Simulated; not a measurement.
Reactions of CH$_{3}$B$_{2}$FO, SMILES `BB1OC1F`.

Program: an electronic-structure code. Geometries: PBE0-D4/def2-TZVP. ΔE: electronic, gas phase. CCSD(T)/CBS adds triple-zeta CCSD(T) − MP2 to the extrapolated MP2 energy (def2 sets, frozen cores). This one scheme is used for every species, atoms too. Functionals use def2-TZVPP. No spin–orbit coupling; open shells (•) take unrestricted orbitals. Spin–orbit coupling would lower the free atoms: a little for B, C, F, O. For Ga outer-core shells are correlated without core-valence functions, so the limit isn't a true one: a few kJ/mol of doubt a bond, and 10 to 20 or more in all where bonds break to atoms. Scalar relativity is left out up to krypton. Each species was taken in one conformer, which may not be the lowest.

| reaction | CCSD(T)/CBS(def2) (kJ/mol) |
| --- | --- |
| `BB1OC1F` + `N[SiH2]OC[SiH3]` → `B[SiH2]OC[SiH3]` + `NB1OC1F` | -11 |
| `BB1OC1F` + HCl → `FC1OB1Cl` + BH₃ | ? |
| `BB1OC1F` + `[OH][GaH][F]` → `[BH2][Ga]([OH])[F]` + `FC1BO1` | -4 |
| `BB1OC1F` → 2 B• + C• + F• + 3 H• + O• | 3108 |
| `BB1OC1F` → `FB1CBO1` | -483 |

Fill in the missing values. (Best estimate.)

The calculation gave: `BB1OC1F` + HCl → `FC1OB1Cl` + BH₃: -67.3 kJ/mol.

Largest T1 diagnostic: 0.016, for `BB1OC1F`.

Wall-clock times of runs on species here (2 to 14 atoms): PBE0-D4/def2-TZVPP single point (11 runs), 0.2 to 3.9 s each; CCSD(T)/def2-TZVPP single point (11 runs), 0.25 s to 14 min each. They ran on 2 to 4 threads of various AMD EPYC and Arm Neoverse processors (where recorded). Some hosts were shared, and the program was a development build.
